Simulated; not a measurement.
Results of a calculation; reference values are marked as such.
All-electron atom: Ra68+ in [Ar] 3d2.

Level of theory: non-relativistic Kohn-Sham, PBE, spin-polarised, spherical densities, point nucleus; open shells are filled with parallel spins first (spin-orbit coupling, left out, can overturn this in heavy ions); relativity is left out, which matters for an element this heavy (a radial shooting solver on a logarithmic mesh with Libxc functionals).

Energy parts (Ry):
| part | energy |
|---|---|
| total | -35983.8262 |
| kinetic | 35981.8048 |
| electron-nucleus | -75408.3617 |
| Hartree | 3859.8759 |
| exchange-correlation | -417.1453 |

Orbitals (lengths in bohr, moments of r in powers of bohr; <r^-3> diverges for s and p1/2; r(max) is where P^2 peaks):
orbital  occ.  eigenvalue (Ry)   r(max)       <r^4>      <r^2>  <r^-3>
1s up       1        -7118.373  0.01141   3.920e-07  0.0003946       -
1s down     1        -7118.359  0.01141   3.919e-07  0.0003946       -
2s up       1        -1531.939  0.06159  0.00005926   0.005976       -
2s down     1        -1530.717  0.06157  0.00005917   0.005971       -
2p up       3        -1496.068  0.04769  0.00003669   0.004389   24810
2p down     3        -1495.201  0.04767  0.00003661   0.004384   24840
3s up       1        -614.5501   0.1613    0.001538    0.03260       -
3s down     1        -613.5839   0.1614    0.001543    0.03265       -
3p up       3        -599.8748   0.1506    0.001296    0.02937    6400
3p down     3        -598.7741   0.1507    0.001302    0.02943    6374
3d up       2        -576.0472   0.1162   0.0007688    0.02162    1172
3d down     0        -574.5201   0.1163   0.0007737    0.02168    1170
4s up       0        -328.3919   0.3170     0.01656     0.1102       -
4s down     0        -328.0455   0.3173     0.01661     0.1104       -
4p up       0        -321.7704   0.3091     0.01546     0.1056    2471
4p down     0        -321.3880   0.3094     0.01551     0.1059    2464

The highest occupied level is 3d up at -7837.5 eV. Spin moment in Bohr magnetons: 2. Virial ratio -V/T = 2.00006. The electron density at the nucleus is 4.9e+05 e/bohr^3. For comparison, the ionisation energy in NIST's Atomic Spectra Database is 8080 eV (theoretical). In exact Kohn-Sham theory the highest level is minus the ionisation energy, but local and semilocal functionals leave it too shallow, through self-interaction and a potential that decays too fast; potentials with the right tail come closer. Summed over all electrons, <r^2> = 0.3239 bohr^2, which gives a Langevin (diamagnetic) susceptibility term of -0.257 x 10^-6 cm^3/mol.

Time and hardware: the run behind this took 0.11 s of wall time on one thread (processor not recorded).
